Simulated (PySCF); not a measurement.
C$_{4}$H$_{5}$, charge -1, singlet, at a GFN2-xTB geometry; PBE/6-31G*, IEF-PCM(dimethylsulfoxide) run with PySCF.

Here is a job for PySCF.
```python
from pyscf import gto, scf, dft, solvent

mol = gto.Mole()
mol.atom = '''
    C    -0.025333   -0.757839    0.943421
    C    -0.008029    0.604862    0.840226
    C     0.002307   -0.804745   -0.645540
    C     0.019914    0.737262   -0.650922
    H    -0.011585    1.428951    1.568604
    H    -0.883807   -1.244133   -1.133044
    H     0.894940   -1.264333   -1.101506
    H     0.923550    1.191030   -1.112801
    H    -0.856249    1.211242   -1.144358
'''
mol.basis = '6-31g*'
mol.charge = -1
mol.spin = 0
mol.verbose = 4
mol.build()

mf = dft.RKS(mol)
mf.xc = 'pbe'
mf = mf.PCM()
mf.with_solvent.method = 'IEF-PCM'
mf.with_solvent.eps = 46.826
mf.with_solvent.vdw_scale = 1.4
mf.kernel()
```

The log (banner, timings and long lists left out):

```
PySCF version 2.14.0

[INPUT] verbose = 4
[INPUT] num. atoms = 9
[INPUT] num. electrons = 30
[INPUT] charge = -1
[INPUT] spin (= nelec alpha-beta = 2S) = 0
[INPUT] symmetry False subgroup None
[INPUT] Mole.unit = angstrom
[INPUT] Symbol           X                Y                Z      unit          X                Y                Z       unit  Magmom
[INPUT]  1 C     -0.025333000000  -0.757839000000   0.943421000000 AA   -0.047872431914  -1.432108156514   1.782807310163 Bohr   0.0
[INPUT]  2 C     -0.008029000000   0.604862000000   0.840226000000 AA   -0.015172611054   1.143023523157   1.587797022739 Bohr   0.0
[INPUT]  3 C      0.002307000000  -0.804745000000  -0.645540000000 AA    0.004359598169  -1.520747650113  -1.219893802452 Bohr   0.0
[INPUT]  4 C      0.019914000000   0.737262000000  -0.650922000000 AA    0.037632006045   1.393223262049  -1.230064308454 Bohr   0.0
[INPUT]  5 H     -0.011585000000   1.428951000000   1.568604000000 AA   -0.021892477153   2.700326035423   2.964231957897 Bohr   0.0
[INPUT]  6 H     -0.883807000000  -1.244133000000  -1.133044000000 AA   -1.670153176973  -2.351070632534  -2.141142847082 Bohr   0.0
[INPUT]  7 H      0.894940000000  -1.264333000000  -1.101506000000 AA    1.691191497918  -2.389243100250  -2.081544664565 Bohr   0.0
[INPUT]  8 H      0.923550000000   1.191030000000  -1.112801000000 AA    1.745256562342   2.250720506141  -2.102889121142 Bohr   0.0
[INPUT]  9 H     -0.856249000000   1.211242000000  -1.144358000000 AA   -1.618076104433   2.288915650570  -2.162523208455 Bohr   0.0

nuclear repulsion = 104.786788030627
number of shells = 34
number of NR pGTOs = 128
number of NR cGTOs = 66
basis = 6-31g*
ecp = {}

******** <class 'pyscf.solvent._attach_solvent.PCMRKS'> ********
method = PCMRKS
initial guess = minao
damping factor = 0
level_shift factor = 0
DIIS = <class 'pyscf.scf.diis.CDIIS'>
diis_start_cycle = 1
diis_space = 8
diis_damp = 0
SCF conv_tol = 1e-09
SCF conv_tol_grad = None
SCF max_cycles = 50
direct_scf = True
direct_scf_tol = 1e-13
XC library pyscf.dft.libxc version 7.1.2
    S. Lehtola, C. Steigemann, M. J. T. Oliveira, and M. A. L. Marques,  SoftwareX 7, 1–5 (2018)
XC functionals = pbe
    J. P. Perdew, K. Burke, and M. Ernzerhof,  Phys. Rev. Lett. 77, 3865 (1996)
    J. P. Perdew, K. Burke, and M. Ernzerhof,  Phys. Rev. Lett. 78, 1396 (1997)
    J. P. Perdew, K. Burke, and M. Ernzerhof,  Phys. Rev. Lett. 77, 3865 (1996)
    J. P. Perdew, K. Burke, and M. Ernzerhof,  Phys. Rev. Lett. 78, 1396 (1997)
radial grids:
    Treutler-Ahlrichs [JCP 102, 346 (1995); DOI:10.1063/1.469408] (M4) radial grids

becke partition: Becke, JCP 88, 2547 (1988); DOI:10.1063/1.454033
pruning grids: <function nwchem_prune>
grids dens level: 3
symmetrized grids: False
atomic radii adjust function: <function treutler_atomic_radii_adjust>
small_rho_cutoff = 0
******** <class 'pyscf.solvent.pcm.PCM'> (In testing) ********

WARN: PCM is an experimental feature. It is still in testing.
Features and APIs may be changed in the future.

lebedev_order = 29 (302 grids per sphere)
eps = 46.826
frozen = False
Set gradient conv threshold to 3.16228e-05
Initial guess from minao.
tot grids = 105512
PCM E_diel = -4.48135499866308e-05
Solvent Energy = -4.48135499866308e-05
init E= -155.317278947775
  HOMO = -0.241433703158767  LUMO = -0.0708093371284249  gap/eV = 4.64293
PCM E_diel = -0.105802541711759
Solvent Energy = -0.105802541711759
cycle= 1 E= -155.011569587508  delta_E= 0.306  |g|= 0.673  |ddm|= 2.88
  HOMO = 0.0997908254934075  LUMO = 0.166906459292014  gap/eV = 1.82631
PCM E_diel = -0.0830778069196724
Solvent Energy = -0.0830778069196724
cycle= 2 E= -154.821996495786  delta_E= 0.19  |g|= 1.05  |ddm|= 3.38
  HOMO = -0.0489281920642819  LUMO = 0.0895264729027554  gap/eV = 3.76754
PCM E_diel = -0.0927044163189253
Solvent Energy = -0.0927044163189253
cycle= 3 E= -155.153780591615  delta_E= -0.332  |g|= 0.0976  |ddm|=  2.4
  HOMO = -0.0458683050478403  LUMO = 0.0869607690474279  gap/eV = 3.61446
PCM E_diel = -0.0908668678113341
Solvent Energy = -0.0908668678113341
cycle= 4 E= -155.154266248489  delta_E= -0.000486  |g|= 0.0891  |ddm|= 0.176
  HOMO = -0.0501937672847323  LUMO = 0.0871019804879563  gap/eV = 3.73601
PCM E_diel = -0.0916999477243272
Solvent Energy = -0.0916999477243272
cycle= 5 E= -155.15640349972  delta_E= -0.00214  |g|= 0.0141  |ddm|= 0.0936
  HOMO = -0.0487831199646851  LUMO = 0.0876959383224984  gap/eV = 3.71378
PCM E_diel = -0.0914920181412222
Solvent Energy = -0.0914920181412222
cycle= 6 E= -155.156447108219  delta_E= -4.36e-05  |g|= 0.00584  |ddm|= 0.0221
  HOMO = -0.0489665871217295  LUMO = 0.0875287563139753  gap/eV = 3.71423
PCM E_diel = -0.0915352054798336
Solvent Energy = -0.0915352054798336
cycle= 7 E= -155.156456015572  delta_E= -8.91e-06  |g|= 0.000385  |ddm|= 0.00598
  HOMO = -0.0489787701281847  LUMO = 0.0875211020983664  gap/eV = 3.71435
PCM E_diel = -0.0915408419785267
Solvent Energy = -0.0915408419785267
cycle= 8 E= -155.156456057339  delta_E= -4.18e-08  |g|= 5.05e-05  |ddm|= 0.000577
  HOMO = -0.0489880729542853  LUMO = 0.0875110211001706  gap/eV = 3.71433
PCM E_diel = -0.0915412037704636
Solvent Energy = -0.0915412037704636
cycle= 9 E= -155.15645605788  delta_E= -5.41e-10  |g|= 2.61e-05  |ddm|= 0.0001
  HOMO = -0.0489868035359557  LUMO = 0.0875130979600542  gap/eV = 3.71435
PCM E_diel = -0.09154062675502
Solvent Energy = -0.09154062675502
Extra cycle  E= -155.156456057634  delta_E= 2.46e-10  |g|= 4.05e-05  |ddm|= 7.24e-05
converged SCF energy = -155.156456057634
```
